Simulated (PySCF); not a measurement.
# Levels of Cf⁷⁹⁺ from EOM-EA-GCCSD

Reference: closed-shell Cf⁸⁰⁺, [Ar]; one electron is added. Calculated with PySCF 2.14, two-component X2C-1e with screened spin-orbit coupling, an uncontracted even-tempered set (17 s from 12 bohr⁻², ratio 2.6; 15 p from 15 bohr⁻², ratio 2.6; 5 d from 15 bohr⁻², ratio 2.8; 3 f from 230 bohr⁻², ratio 2.8); frozen [Ne]; the 60 highest virtual spinors dropped; of the others 54 kept and the rest restored at second order. No Breit or QED terms. Binding energies in eV.

| level | Koopmans | second order | EOM-CCSD |
| --- | --- | --- | --- |
| 3d3/2 | 10732.7 | 10734.2 | 10734.0 |
| 3d5/2 | 10454.4 | 10455.4 | 10455.2 |

For comparison, the ionisation energy of Cf⁷⁹⁺ is 10740 ± 140 eV (theoretical estimate listed by NIST; NIST Atomic Spectra Database, ionization energies).

Only part of the computed levels is shown.
